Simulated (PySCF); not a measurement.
Screening by computed properties: pick the candidate that meets the target.

Species are written as SMILES; each is one conformer at its optimised geometry, gas phase, non-relativistic unless stated. Electronic properties by PySCF.

The conformers computed, where there is a choice (atom-mapped SMILES and torsion angles):
- `[CH2:1]=[CH:2][O:3][C:4](=[O:5])[CH2:6][CH3:7]`: C1–C2–O3–C4 180°, C2–O3–C4–O5 0°, O3–C4–C6–C7 180°
- `[CH3:1][SiH2:2][SiH2:3][SiH2:4][Cl:5]`: C1–Si2–Si3–Si4 30°, Si2–Si3–Si4–Cl5 42°
- `[O:1]=[C:2]=[P:3][c:4]1[cH:5][cH:6][cH:7][o:8]1`: C2–P3–C4–C5 180°
- `[O:1]=[C:2]([OH:3])[c:4]1[cH:5][cH:6][cH:7][cH:8][c:9]1[F:10]`: O1–C2–C4–C5 0°, H–O3–C2–O1 0°
- `[F:1][Si@@H:2]([Cl:3])[P:4]([SiH3:5])[SiH3:6]`: F1–Si2–P4–Si5 -60°
- `[CH2:1]=[CH:2][CH2:3]/[CH:4]=[CH:5]\[C:6]#[C:7][CH3:8]`: C1–C2–C3–C4 -114°, C2–C3–C4–C5 -116°

The conformers of `C[C@@H]1CC(=O)CO1` aren't listed.

Question: Wanted: smallest rotational constant between 0.83 GHz and 1.1 GHz (GFN2-xTB) and HOMO energy above -7.3 eV (B3LYP/def2-SVPD), at GFN2-xTB geometries. Which candidate meets both?
A. `O=C(O)C1=CC=CC=C1F`
B. `C=COC(=O)CC`
C. `O=C=Pc1ccco1`
D. `C[SiH2][SiH2][SiH2]Cl`

Answer: C. Computed values:
| species | smallest rotational constant | HOMO energy |
| --- | --- | --- |
| O=C(O)C1=CC=CC=C1F | 0.801 GHz | -7.45 eV |
| C[SiH2][SiH2][SiH2]Cl | 0.856 GHz | -7.96 eV |
| O=C=Pc1ccco1 | 0.969 GHz | -5.91 eV |
| C=COC(=O)CC | 1.185 GHz | -7.25 eV |

Question: Wanted: dipole moment above 1.9 D (B3LYP/def2-SVPD) and HOMO–LUMO gap below 6.3 eV (B3LYP/def2-SVPD), at GFN2-xTB geometries. Which candidate meets both?
A. `C[SiH2][SiH2][SiH2]Cl`
B. `C=CC/C=C\C#CC`
C. `C=COC(=O)CC`
D. `N#C[C@@]1(F)OC(F)=C1F`
E. `F[Si@@H](Cl)P([SiH3])[SiH3]`

Answer: D. Computed values:
```
                    species  dipole moment  HOMO–LUMO gap
              C=CC/C=C\C#CC         0.74 D        5.48 eV
      C[SiH2][SiH2][SiH2]Cl         1.33 D        6.93 eV
                C=COC(=O)CC         1.78 D        6.50 eV
F[Si@@H](Cl)P([SiH3])[SiH3]         1.93 D        6.34 eV
      N#C[C@@]1(F)OC(F)=C1F         2.17 D        6.21 eV
```

Question: Wanted: lowest triplet excitation (Tamm–Dancoff) below 3.9 eV (TDA B3LYP/def2-SVPD) and static isotropic polarisability above 100 au (B3LYP/def2-SVPD), at GFN2-xTB geometries. Which candidate meets both?
A. `[C@@H]1(OCC(C1)=O)C`
B. `C=COC(=O)CC`
C. `C[SiH2][SiH2][SiH2]Cl`
D. `[Si@@H](P([SiH3])[SiH3])(Cl)F`
E. `O=C=PC1=CC=CO1`
F. `C=CC/C=C\C#CC`
G. `N#C[C@@]1(F)OC(F)=C1F`

Answer: F. Computed values:
```csv
species,lowest triplet excitation (Tamm–Dancoff),static isotropic polarisability
O=C=PC1=CC=CO1,2.09 eV,89.7 au
C=CC/C=C\C#CC,3.42 eV,104.1 au
[C@@H]1(OCC(C1)=O)C,3.71 eV,64.9 au
N#C[C@@]1(F)OC(F)=C1F,4.04 eV,53.6 au
C=COC(=O)CC,4.27 eV,71.1 au
[Si@@H](P([SiH3])[SiH3])(Cl)F,4.99 eV,121.2 au
C[SiH2][SiH2][SiH2]Cl,5.43 eV,112.9 au
```

Question: Wanted: electronic spatial extent ⟨r²⟩ about the centre of nuclear charge below 1200 bohr² (B3LYP/def2-SVPD) and lowest singlet excitation above 5 eV (TDDFT B3LYP/def2-SVPD), at GFN2-xTB geometries. Which candidate meets both?
A. `c1(ccccc1F)C(=O)O`
B. `C=CC/C=C\C#CC`
C. `C=COC(=O)CC`
D. `F[Si@@H](Cl)P([SiH3])[SiH3]`
E. `C[SiH2][SiH2][SiH2]Cl`
F. `CC1=C[P@@H]1=O`
G. `O=C=Pc1ccco1`

Answer: C. Computed values:
| species | electronic spatial extent ⟨r²⟩ about the centre of nuclear charge | lowest singlet excitation |
| --- | --- | --- |
| CC1=C[P@@H]1=O | 538 bohr² | 4.97 eV |
| C=COC(=O)CC | 999 bohr² | 5.73 eV |
| O=C=Pc1ccco1 | 1098 bohr² | 2.39 eV |
| c1(ccccc1F)C(=O)O | 1333 bohr² | 4.84 eV |
| C[SiH2][SiH2][SiH2]Cl | 1408 bohr² | 6.06 eV |
| C=CC/C=C\C#CC | 1559 bohr² | 5.10 eV |
| F[Si@@H](Cl)P([SiH3])[SiH3] | 1680 bohr² | 5.31 eV |

Time and hardware: 9 timed runs behind this (TDDFT B3LYP/def2-SVPD; inputs of 9 to 18 atoms) took 24 to 64 s of wall time each (median 36 s), on one thread of Arm Neoverse N1 or Arm Neoverse V1 (where recorded). Some hosts were shared with other jobs, which can slow a run.
